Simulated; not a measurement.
Species: the californium ion Cf+. Configuration: [Hg] 5f10 6p5.75 7s1 6f0.25 (fractional occupations, a model configuration). Method: Dirac Kohn-Sham, B86b exchange with PBE correlation, spin-unpolarised, spherical densities, finite nucleus; open shells fill j = l - 1/2 first; Fermi nuclear charge, rms radius 5.84 fm (estimated from 0.836 A^(1/3) + 0.57 fm); computed with a radial shooting solver on a logarithmic mesh with Libxc functionals.

Unscreened Slater integrals over Kohn-Sham orbitals (hartree). Large and small components are both included. Empty in this configuration: 6d3/2.

\begin{tabular}{lr}
integral & value \\ \hline
F0(6f5/2,6f5/2) & 0.080479 \\
F2(6f5/2,6f5/2) & 0.044589 \\
F4(6f5/2,6f5/2) & 0.029762 \\
F0(6f5/2,7s1/2) & 0.10063 \\
G3(6f5/2,7s1/2) & 0.0052715 \\
F0(6f5/2,5f7/2) & 0.10161 \\
F2(6f5/2,5f7/2) & 0.0034121 \\
F4(6f5/2,5f7/2) & 0.00066438 \\
G2(6f5/2,5f7/2) & 0.00046316 \\
G4(6f5/2,5f7/2) & 0.00033620 \\
G6(6f5/2,5f7/2) & 0.00025477 \\
F0(6f5/2,5f5/2) & 0.10163 \\
F2(6f5/2,5f5/2) & 0.0031869 \\
F4(6f5/2,5f5/2) & 0.00060978 \\
G0(6f5/2,5f5/2) & 0.00048118 \\
G2(6f5/2,5f5/2) & 0.00044702 \\
G4(6f5/2,5f5/2) & 0.00032336 \\
F0(6f5/2,6d3/2) & 0.10096 \\
F2(6f5/2,6d3/2) & 0.013576 \\
G1(6f5/2,6d3/2) & 0.0046839 \\
G3(6f5/2,6d3/2) & 0.0028454 \\
F0(7s1/2,7s1/2) & 0.25888 \\
F0(7s1/2,5f7/2) & 0.32616 \\
G3(7s1/2,5f7/2) & 0.020787 \\
F0(7s1/2,5f5/2) & 0.32726 \\
G3(7s1/2,5f5/2) & 0.019117 \\
F0(7s1/2,6d3/2) & 0.28306 \\
G2(7s1/2,6d3/2) & 0.11280 \\
F0(5f7/2,5f7/2) & 0.75858 \\
F2(5f7/2,5f7/2) & 0.36862 \\
F4(5f7/2,5f7/2) & 0.23834 \\
F6(5f7/2,5f7/2) & 0.17421 \\
F0(5f7/2,5f5/2) & 0.77198 \\
F2(5f7/2,5f5/2) & 0.37589 \\
F4(5f7/2,5f5/2) & 0.24332 \\
G2(5f7/2,5f5/2) & 0.37531 \\
G4(5f7/2,5f5/2) & 0.24302 \\
G6(5f7/2,5f5/2) & 0.17775 \\
F0(5f7/2,6d3/2) & 0.41247 \\
F2(5f7/2,6d3/2) & 0.12743 \\
G3(5f7/2,6d3/2) & 0.056745 \\
G5(5f7/2,6d3/2) & 0.041823 \\
F0(5f5/2,5f5/2) & 0.78599 \\
F2(5f5/2,5f5/2) & 0.38387 \\
F4(5f5/2,5f5/2) & 0.24886 \\
F0(5f5/2,6d3/2) & 0.41457 \\
F2(5f5/2,6d3/2) & 0.12385 \\
G1(5f5/2,6d3/2) & 0.072658 \\
G3(5f5/2,6d3/2) & 0.052446 \\
F0(6d3/2,6d3/2) & 0.32719 \\
F2(6d3/2,6d3/2) & 0.16823 \\
\end{tabular}

Cost: the run behind this took 0.32 s of wall time on one thread (processor not recorded).
